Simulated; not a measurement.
The gradient vanishes at this geometry of Ge2H6Si2 (point group C1).

```xyz
10

Ge     0.0653     2.7379    -0.1045
Si    -1.4915    -1.5820     0.3070
Si     1.9753     1.1464    -0.2031
Ge    -0.1108     0.3548     0.4053
H     -0.7480     1.3186    -0.8843
H     -2.9232    -1.1950     0.3832
H     -1.1319    -2.4161     1.4822
H     -1.2379    -2.3412    -0.9441
H      2.7390     0.7778    -1.4260
H      2.8635     1.1987     0.9845
```
Charge 0, spin multiplicity 1.

A frequency calculation with PBE0/def2-TZVP, restricted as run follows. What does it show?

Minimum. Modes (cm⁻¹): 49, 68, 76, 217, 279, 320 (the lowest ones). Another start of this set ends 6.71 kcal/mol lower at this level (bonds 1 Ge–Ge, 2 Ge–H, 4 Ge–Si, 4 H–Si; Cs).
